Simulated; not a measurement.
CH$_{5}$GaO$_{2}$ (`O[CH2][GaH][OH]`), relaxed with RKS PBE0-D4/def2-TZVP from a PBE-D4/def2-SVP geometry. The force threshold is 0.005 eV/Å; the program also tests the step.

The species carries charge 0 and has multiplicity 1.

Start:

```xyz
9

O     1.227    0.666   -0.719
C     0.759   -0.626   -0.315
Ga   -0.998   -0.417    0.647
O    -1.288    1.360    0.860
H     0.680    0.939   -1.478
H     1.505   -1.026    0.405
H     0.728   -1.359   -1.155
H    -2.136   -1.345    1.211
H    -0.476    1.808    0.544
```

By how much does the energy fall, and how many steps does the optimiser take? (Best estimate.)

The program gave: 1.16 kcal/mol, in 12 steps, 3 of them rejected.

Which bonds change most? (Estimate.)

The calculation gave: Ga3–O4 from 1.813 to 1.792 Å; C2–Ga3 from 2.013 to 1.994 Å; O4–H9 from 0.980 to 0.961 Å; C2–H7 from 1.115 to 1.097 Å.

Give the relaxed structure. (An estimate is asked.)

The calculation gave: 
```xyz
9

O     1.307    0.600   -0.756
C     0.749   -0.637   -0.321
Ga   -0.973   -0.368    0.648
O    -1.358    1.364    0.894
H     0.800    0.915   -1.507
H     1.474   -1.072    0.373
H     0.662   -1.356   -1.146
H    -2.031   -1.367    1.209
H    -0.630    1.923    0.608
```

Wall times of runs on this molecule (9 atoms): PBE0-D4/def2-SVP single point, 1.3 s; PBE0-D4/def2-TZVP relaxation, 30 s; PBE0-D4/def2-TZVP vibrational analysis, 1.7 min. They ran on 4 threads of Arm Neoverse V2. The hosts were shared with other jobs. The program was a development build.
